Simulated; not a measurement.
Input file for C3H8ClGaO, SMILES `CC(C)[O][GaH][Cl]`:

```yaml
crystal:
  periodic: [false, false, false]
  atoms:
    - {symbol: C, position_ang: [-1.003722, 0.138339, -1.147484]}
    - {symbol: C, position_ang: [0.242708, -0.526630, -0.595928]}
    - {symbol: C, position_ang: [-0.053865, -1.404731, 0.604447]}
    - {symbol: O, position_ang: [1.247798, 0.427722, -0.300906]}
    - {symbol: Ga, position_ang: [1.242453, 1.749817, 0.867952]}
    - {symbol: Cl, position_ang: [-0.481523, 2.084009, 2.108859]}
    - {symbol: H, position_ang: [-1.484788, 0.755167, -0.383096]}
    - {symbol: H, position_ang: [-1.726642, -0.610848, -1.479555]}
    - {symbol: H, position_ang: [-0.750881, 0.770470, -2.001274]}
    - {symbol: H, position_ang: [0.675572, -1.155557, -1.384606]}
    - {symbol: H, position_ang: [0.866183, -1.855960, 0.981772]}
    - {symbol: H, position_ang: [-0.514877, -0.821931, 1.406864]}
    - {symbol: H, position_ang: [-0.742525, -2.208900, 0.333877]}
    - {symbol: H, position_ang: [2.484108, 2.659032, 0.989089]}
basis:
  gaussian: {orbitals: def2-TZVPP}
correlation: {method: ccsd_t}
```

```sh
$ dft run in.yaml --threads 2 --pin off --events-out ev --progress --plain --max-ram 32768MiB --backend cuda --devices 0, --max-vram 18GiB
```

Output of the program, abridged:

```
Functional definition: HF
1950 factors; integrals over basis functions are off by at most 7.9e-4 eV
mean field evaluation 1: about -70092.4765 eV, gradient 4.6e1 eV
mean field evaluation 2: about -70092.7334 eV, gradient 4.6e1 eV
mean field evaluation 4: about -70097.7385 eV, gradient 6.2e0 eV
mean field evaluation 8: about -70097.8407 eV, gradient 3.9e-1 eV
mean field -70097.84112544 eV, -2576.0481473366 hartree, gradient 1.8e-6 eV, S^2 0.000000; 0 other end points of the search recorded, 0 dependent functions left out
18 core orbitals not correlated: weight in the atoms' cores, before any rotation towards them, 1.000 or more for the frozen orbitals, at most 0.000 for the correlated occupied ones
reference -70097.84112544 eV, -2576.0481473366 hartree; 23, 23 occupied and 285, 285 virtual orbitals, 1950 factors
second order -32.04823370 eV of doubles, -0.00000000 eV of singles
cycle   1  -32.29437268 eV  change   -2.5e-1 eV  update   1.3e-1
cycle   2  -33.13948906 eV  change   -8.5e-1 eV  update   4.1e-2
cycle   3  -33.33186659 eV  change   -1.9e-1 eV  update   2.3e-2
cycle   4  -33.32035558 eV  change    1.2e-2 eV  update   6.2e-3
cycle   5  -33.31557970 eV  change    4.8e-3 eV  update   3.6e-3
cycle   6  -33.31703055 eV  change   -1.5e-3 eV  update   1.3e-3
cycle   7  -33.31675100 eV  change    2.8e-4 eV  update   5.3e-4
cycle   8  -33.31668960 eV  change    6.1e-5 eV  update   1.4e-4
cycle   9  -33.31675024 eV  change   -6.1e-5 eV  update   5.1e-5
cycle  10  -33.31674815 eV  change    2.1e-6 eV  update   1.7e-5
perturbative correction -1.35727233 eV, -0.0498788383 hartree
Total energy: -70132.51514592 eV, -2577.3223940865 hartree
```

It took 15 s on 2 threads of an AMD EPYC 7R13 on a shared host and a share of an NVIDIA H100 80 GB, with 1.4 GiB of host memory at the peak.

The correlation energy is -34.674 eV, 3.9 % of it from (T); the T1 diagnostic reads 0.0130.
